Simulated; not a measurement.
Correlation energies from several functionals, in hartree. Species: Ir4+ [Xe] 4f14 5d5; Sm21+ [Kr] 4d5; Zr25+ [Ne] 3s2 3p3; Be [He] 2s2; Cm3+ [Rn] 5f7. Calculated with a radial shooting solver on a logarithmic mesh with Libxc functionals: non-relativistic Kohn-Sham, exchange-only PBE, spin-polarised, spherical densities, point nucleus. Every spin shell is full or empty, so the densities are truly spherical. Functionals are evaluated on that one density, not self-consistently.

functional     Ir4+    Sm21+     Zr25+         Be     Cm3+
PW92        -7.7140  -4.5584   -1.6475   -0.22366  -10.020
Chachiyo    -7.6262  -4.5056   -1.6233   -0.21849  -9.9106
PBEsol      -5.0422  -2.6923  -0.76387   -0.10348  -6.6615
LYP         -3.9832  -2.2282  -0.73453  -0.094955  -5.1385
AM05        -7.2703  -4.2559   -1.4999   -0.19573  -9.4816
OP (B88)    -3.9037  -2.1891  -0.70391  -0.099192  -5.0617
TPSS        -4.4981  -2.3694  -0.64697  -0.086032  -5.9699
revTPSS     -4.5330  -2.3886  -0.65595  -0.091671  -6.0129
SCAN        -4.5291  -2.3514  -0.65812  -0.083062  -6.0244
B95         -5.6021  -3.1097  -0.93713  -0.092008  -7.4807
Tao-Mo      -4.3990  -2.2894  -0.59691  -0.063615  -5.8589

Cost: 5 timed runs behind this took 0.13 to 0.45 s of wall time each (median 0.26 s), on one thread (processor not recorded).
